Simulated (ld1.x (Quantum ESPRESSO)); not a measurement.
## Scattering properties, TM potential for Np (Z = 93)

```
Element                 : neptunium
Generator               : ld1.x (Quantum ESPRESSO) 7.5
Type                    : norm-conserving Troullier–Martins (Kleinman–Bylander form)
Functional              : PBE
Relativity              : fully relativistic
Frozen core             : [Xe] 4f14 5d10
Valence charge          : 15
Reference configuration : 5f4 6s2 6p6 6d1 7s2 7p0
Partial waves           : 6s (bound): rc 2.45 bohr; 6p (bound): rc 2.40 bohr; 6d (bound): rc 3.90 bohr; 5f (bound): rc 1.25 bohr
Local potential         : all-electron potential smoothed inside 2.85 bohr (lloc = -2)
Core correction         : Bessel-smoothed model core inside 1.25 bohr
```

Open shells are filled in proportion to 2j + 1 (rel_dist='average').

Occupied shells without a wave of their own: 7s. They enter only through the test configuration that unscreens the potential, and ld1.x also counts them in the model core charge.

The phase is arctan(r·u′/u) with u = r·R(r), unwrapped; energies in Ry, scanned from -6 to 5 Ry. A pole is an energy at which the radial function vanishes at the test radius. The pseudo phase is shifted by a multiple of π to meet the all-electron one at the reference energy, and phase errors are pseudo minus all-electron; the curves can meet again beyond the range given. Levels narrower than the energy grid can be missing from the lists of poles. n/a: not evaluated, since a narrow level or a reset projector energy made the automatic matching unsafe.

```csv
channel,radius (bohr),reference energy (Ry),"poles, all-electron","poles, pseudo",unbroken range about the reference energy with phases within 0.05 rad,phase error 1 Ry above the reference energy (rad)
s,4.26,-3.65,"0.29, 3.69","0.24, 3.04",n/a,n/a
p1/2,4.26,-2.29,"0.86, 4.44","0.93, 4.54",n/a,n/a
p3/2,4.26,-1.59,"-1.57, 1.25","-1.57, 1.25, 4.76",below 2.6,+0.001
d3/2,4.26,-0.19,"0.02, 2.52","0.02, 2.56",below 1.0,+0.013
d5/2,4.26,-0.15,"0.10, 2.63","0.10, 2.64",below 4.2,+0.004
f5/2,4.26,-0.34,"-0.33, 1.75, 4.80","-0.33, 1.94",below 0.5,+0.127
f7/2,4.26,-0.27,"-0.26, 1.78, 4.85","-0.26, 1.96",below 0.5,+0.167
```

An occupied level of the Bessel-basis test differs from the generator's by 0.05 Ry, so cutoffs and ghosts were not judged. ld1.x takes every shell without a wave as core, so the model core holds the 7s electrons as well and exchange and correlation see them twice. This cancels in the reference configuration, but the file is broken for other ones, and its errors say nothing about a proper core correction.

Phases in the d3/2 channel:

```json
{"E (Ry)": "-6.00", "all-electron": "1.474", "pseudo": "1.474"}
{"E (Ry)": "-5.74", "all-electron": "1.472", "pseudo": "1.472"}
{"E (Ry)": "-5.48", "all-electron": "1.470", "pseudo": "1.470"}
{"E (Ry)": "-5.22", "all-electron": "1.467", "pseudo": "1.467"}
{"E (Ry)": "-4.96", "all-electron": "1.464", "pseudo": "1.464"}
{"E (Ry)": "-4.70", "all-electron": "1.461", "pseudo": "1.461"}
{"E (Ry)": "-4.44", "all-electron": "1.458", "pseudo": "1.458"}
{"E (Ry)": "-4.18", "all-electron": "1.454", "pseudo": "1.454"}
{"E (Ry)": "-3.92", "all-electron": "1.450", "pseudo": "1.450"}
{"E (Ry)": "-3.66", "all-electron": "1.446", "pseudo": "1.446"}
{"E (Ry)": "-3.40", "all-electron": "1.441", "pseudo": "1.441"}
{"E (Ry)": "-3.14", "all-electron": "1.436", "pseudo": "1.436"}
{"E (Ry)": "-2.88", "all-electron": "1.429", "pseudo": "1.429"}
{"E (Ry)": "-2.62", "all-electron": "1.422", "pseudo": "1.422"}
{"E (Ry)": "-2.36", "all-electron": "1.414", "pseudo": "1.414"}
{"E (Ry)": "-2.10", "all-electron": "1.403", "pseudo": "1.403"}
{"E (Ry)": "-1.84", "all-electron": "1.391", "pseudo": "1.391"}
{"E (Ry)": "-1.58", "all-electron": "1.375", "pseudo": "1.375"}
{"E (Ry)": "-1.32", "all-electron": "1.353", "pseudo": "1.353"}
{"E (Ry)": "-1.06", "all-electron": "1.321", "pseudo": "1.321"}
{"E (Ry)": "-0.80", "all-electron": "1.265", "pseudo": "1.265"}
{"E (Ry)": "-0.54", "all-electron": "1.131", "pseudo": "1.131"}
{"E (Ry)": "-0.28", "all-electron": "0.072", "pseudo": "0.072"}
{"E (Ry)": "-0.02", "all-electron": "-1.525", "pseudo": "-1.524"}
{"E (Ry)": "0.24", "all-electron": "-1.723", "pseudo": "-1.722"}
{"E (Ry)": "0.50", "all-electron": "-1.861", "pseudo": "-1.858"}
{"E (Ry)": "0.76", "all-electron": "-2.095", "pseudo": "-2.085"}
{"E (Ry)": "1.02", "all-electron": "-2.867", "pseudo": "-2.817"}
{"E (Ry)": "1.28", "all-electron": "-4.073", "pseudo": "-4.041"}
{"E (Ry)": "1.54", "all-electron": "-4.432", "pseudo": "-4.419"}
{"E (Ry)": "1.80", "all-electron": "-4.564", "pseudo": "-4.557"}
{"E (Ry)": "2.06", "all-electron": "-4.636", "pseudo": "-4.630"}
{"E (Ry)": "2.32", "all-electron": "-4.683", "pseudo": "-4.678"}
{"E (Ry)": "2.58", "all-electron": "-4.720", "pseudo": "-4.715"}
{"E (Ry)": "2.84", "all-electron": "-4.754", "pseudo": "-4.748"}
{"E (Ry)": "3.10", "all-electron": "-4.788", "pseudo": "-4.782"}
{"E (Ry)": "3.36", "all-electron": "-4.829", "pseudo": "-4.820"}
{"E (Ry)": "3.62", "all-electron": "-4.886", "pseudo": "-4.873"}
{"E (Ry)": "3.88", "all-electron": "-4.988", "pseudo": "-4.962"}
{"E (Ry)": "4.14", "all-electron": "-5.254", "pseudo": "-5.176"}
{"E (Ry)": "4.40", "all-electron": "-6.414", "pseudo": "-6.107"}
{"E (Ry)": "4.66", "all-electron": "-7.390", "pseudo": "-7.323"}
{"E (Ry)": "4.92", "all-electron": "-7.614", "pseudo": "-7.597"}
```

The calculation behind this took 5.1 s on one thread (processor not recorded).
